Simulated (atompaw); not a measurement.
## dysprosium PAW (atompaw): all-electron and pseudo phase curves

dysprosium, PAW, made with atompaw 4.2.0.5 (PBE, scalar-relativistic). Core [Kr] 4d10 5s2, reference 4f10 5p6 5d0 6s2 6p0. Waves: 6s (bound): rc 3.00 bohr; 6s channel at 2.05 Ry: rc 3.00 bohr; 5p (bound): rc 1.95 bohr; 6p (bound, empty): rc 2.25 bohr; 5d (bound, empty): rc 3.00 bohr; 5d channel at 1.15 Ry: rc 3.00 bohr; 4f (bound): rc 0.65 bohr; 4f channel at 1.8 Ry: rc 0.65 bohr. Local part: bessel scheme, radius 2.05 bohr. Core correction: smooth core density matched at 2.45 bohr. Augmentation charge: besselshape compensation charge, radius 2.70 bohr; PAW radius 3.00 bohr; waves and projectors: custom rrkj gramschmidtortho.

The phase is arctan(r·u′/u) with u = r·R(r), unwrapped; energies in Ry, scanned from -4 to 5 Ry. A pole is an energy at which the radial function vanishes at the test radius. The pseudo phase is shifted by a multiple of π to meet the all-electron one at the reference energy, and phase errors are pseudo minus all-electron; the curves can meet again beyond the range given. Levels narrower than the energy grid can be missing from the lists of poles.

```tsv
channel	radius (bohr)	reference energy (Ry)	poles, all-electron	poles, pseudo	unbroken range about the reference energy with phases within 0.05 rad	phase error 1 Ry above the reference energy (rad)
s	3.00	-0.28	-3.56, 2.13	0.98, 2.13	-3.4 to 1.0	-0.003
p	3.00	-0.09	-1.75, 3.41	-1.75, 3.35	the whole range	-0.003
d	3.00	-0.09	0.65	0.65, 4.69	below 2.3	-0.000
f	3.00	-0.23	-0.20, 3.35	-0.20, 3.36	the whole range	+0.000
```

Phases in the d channel:

```
E (Ry)  all-electron  pseudo
 -4.00         1.402   1.400
 -3.52         1.390   1.388
 -3.04         1.375   1.374
 -2.56         1.356   1.354
 -2.08         1.329   1.328
 -1.60         1.289   1.288
 -1.12         1.217   1.216
 -0.64         1.035   1.034
 -0.16        -0.054  -0.054
  0.32        -1.391  -1.392
  0.80        -1.621  -1.621
  1.28        -1.741  -1.741
  1.76        -1.872  -1.875
  2.24        -2.131  -2.166
  2.72        -3.021  -3.331
  3.20        -4.124  -4.302
  3.68        -4.437  -4.539
  4.16        -4.559  -4.642
  4.64        -4.627  -4.707
```

The atompaw run behind this took 47 s (wall time) on one thread (processor not recorded).
